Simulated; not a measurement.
Q: Name a neutral molecule of B, C, F, O and H with HOMO energy (PBE/def2-TZVPP) between -6.65 and -6.35 eV and LUMO energy (B3LYP/def2-TZVPP) between -0.50 and -0.20 eV (PBE0-D4/def2-TZVP geometry).

A: `OC1COB1F` (-6.56 eV, -0.34 eV). Other molecules can fit too; these were computed, each in one conformer that needn't be the lowest.

B3LYP here is the variant with VWN-RPA as its local correlation; programs differ in this.

Wall-clock time of a run on this molecule: PBE0-D4/def2-TZVP relaxation, 12 s. It ran on 4 threads of Intel Xeon 6975P-C. Shared host; development build.
